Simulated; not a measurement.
Values are calculated unless marked as measured or tabulated.
Species: In+. Configuration: [Kr] 4d10 5s2.

Code: a radial shooting solver on a logarithmic mesh with Libxc functionals. Model: Dirac Kohn-Sham, PBEsol, spin-unpolarised, spherical densities, finite nucleus; Fermi nuclear charge, rms radius 4.6156 fm.

Energy parts (hartree):
part                        energy
total                  -5880.19670
kinetic                 6177.95029
electron-nucleus      -14259.40351
Hartree                 2358.28739
exchange-correlation    -157.03088

Orbitals (lengths in bohr, moments of r in powers of bohr; r(max) is where P^2 peaks):
| orbital | occ. | eigenvalue (hartree) | <r^2> | <1/r> | r(max) | <r^4> |
|---|---|---|---|---|---|---|
| 1s1/2 | 2 | -1018.979 | 0.001195 | 51.84 | 0.01922 | 3.723e-06 |
| 2s1/2 | 2 | -152.7729 | 0.01943 | 11.99 | 0.1088 | 0.0006510 |
| 2p1/2 | 2 | -142.5141 | 0.01446 | 11.98 | 0.08385 | 0.0004209 |
| 2p3/2 | 4 | -134.7710 | 0.01577 | 11.19 | 0.08828 | 0.0004914 |
| 3s1/2 | 2 | -29.20533 | 0.1391 | 4.225 | 0.3159 | 0.02960 |
| 3p1/2 | 2 | -25.06391 | 0.1341 | 4.133 | 0.3022 | 0.02890 |
| 3p3/2 | 4 | -23.66534 | 0.1428 | 3.940 | 0.3123 | 0.03266 |
| 3d3/2 | 4 | -16.33213 | 0.1236 | 3.784 | 0.2564 | 0.02841 |
| 3d5/2 | 6 | -16.04546 | 0.1262 | 3.734 | 0.2594 | 0.02953 |
| 4s1/2 | 2 | -4.66400 | 0.8149 | 1.644 | 0.7698 | 0.9954 |
| 4p1/2 | 2 | -3.31069 | 0.9299 | 1.525 | 0.7991 | 1.354 |
| 4p3/2 | 4 | -3.06544 | 0.9945 | 1.462 | 0.8241 | 1.553 |
| 4d3/2 | 4 | -0.97706 | 1.640 | 1.150 | 0.9259 | 5.172 |
| 4d5/2 | 6 | -0.94531 | 1.689 | 1.132 | 0.9361 | 5.502 |
| 5s1/2 | 2 | -0.55058 | 6.936 | 0.5200 | 2.108 | 75.58 |
| 5p1/2 | 0 | -0.32053 | 10.94 | 0.4114 | 2.556 | 196.9 |
| 5p3/2 | 0 | -0.30438 | 11.75 | 0.3954 | 2.654 | 226.2 |

The highest occupied level is 5s1/2 at -14.982 eV. Summed over all electrons, <r^2> = 40.53 bohr^2, which gives a Langevin (diamagnetic) susceptibility term of -32.1 x 10^-6 cm^3/mol. For comparison, the ionisation energy in NIST's Atomic Spectra Database is 18.870 eV (measured). In exact Kohn-Sham theory the highest level is minus the ionisation energy, but local and semilocal functionals leave it too shallow, through self-interaction and a potential that decays too fast; potentials with the right tail come closer. The density falls to 0.001 e/bohr^3 at r = 3.98 bohr. The electron density at the nucleus is 1.745e+05 e/bohr^3.

Time and hardware: the run behind this took 0.15 s of wall time on one thread (processor not recorded).
